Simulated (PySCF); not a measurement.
A PySCF script (with the pyscf-properties extension) for the NMR shieldings of `CC[C@H]1COC[C](=O)[GeH2]1`, C6H12GeO2, on a GFN2-xTB geometry:

```python
import basis_set_exchange as bse
import numpy as np
from pyscf import gto, dft
from pyscf.prop import nmr

atoms = """
C     2.859189    0.302382    0.019542
C     1.494299    0.828626   -0.399992
C     0.410428    0.440880    0.599809
C    -0.898650    1.195636    0.354774
O    -1.989362    0.512026    0.960252
C    -2.718875   -0.297568    0.074550
C    -1.876174   -1.449013   -0.426195
O    -2.193086   -2.170710   -1.334249
Ge   -0.127082   -1.500276    0.552603
H     2.829592   -0.781219    0.131865
H     3.612074    0.553127   -0.723679
H     3.157437    0.735981    0.971464
H     1.535091    1.919075   -0.479586
H     1.237725    0.435332   -1.388353
H     0.755679    0.677458    1.608206
H    -1.076213    1.309583   -0.721253
H    -0.868703    2.193049    0.804885
H    -3.552468   -0.708388    0.652870
H    -3.131247    0.278744   -0.766160
H    -0.283002   -2.055794    1.942926
H     0.814426   -2.401989   -0.200629
"""
names = dict.fromkeys(["C", "O", "Ge", "H"], "pcSseg-1")
basis = {el: gto.basis.parse(bse.get_basis(n, elements=[el], fmt="nwchem")) for el, n in names.items()}
mol = gto.M(atom=atoms, basis=basis, charge=0, verbose=0)
mf = dft.RKS(mol, xc="PBE0")
mf.grids.level = 2
mf.grids.alignment = dft.numint.BLKSIZE   # the property module wants whole blocks of grid points
mf.conv_tol = 1e-9
mf.kernel()

calc = nmr.RKS(mf)   # GIAO
C = mf.mo_coeff
Co = C[:, mf.mo_occ > 0]
resp = mf.gen_response(singlet=True, hermi=2)
def vind(x):   # induced exchange potential for any number of trial vectors
    d = np.einsum("pi,xij,qj->xpq", C, 2 * x.reshape(-1, C.shape[1], Co.shape[1]), Co, optimize=True)
    return np.einsum("xpq,pi,qj->xij", resp(d - d.transpose(0, 2, 1)), C, Co, optimize=True).ravel()
mo1, _ = nmr.rhf.solve_mo1(calc, with_cphf=vind)
sigma = calc.kernel(mo1)
for i, s in enumerate(sigma):   # ppm
    print("%2d %-2s %9.2f" % (i, mol.atom_pure_symbol(i), np.trace(s) / 3))
```

**Question.** What does it print?

**Answer.** 
```
 0 C     170.59
 1 C     161.24
 2 C     146.69
 3 C     108.89
 4 O     283.72
 5 C      98.02
 6 C     -65.81
 7 O    -507.34
 8 Ge   1547.78
 9 H      30.63
10 H      30.51
11 H      30.88
12 H      30.25
13 H      30.44
14 H      29.30
15 H      28.96
16 H      27.01
17 H      27.46
18 H      27.91
19 H      27.08
20 H      28.10
```

These numbers come from an equivalent density-fitted implementation of the same equations, which agrees with the script to about 0.01 ppm for H and up to a few tenths of a ppm for heavy atoms, so last digits may differ.

Relativistic effects, spin–orbit coupling among them, are left out; they matter for Ge and for the light atoms bonded to it.

Size and cost of the density-fitted run: 237 basis functions, 110 s wall time on 1 thread of an Arm Neoverse N1, shared host; peak memory 1 GiB.
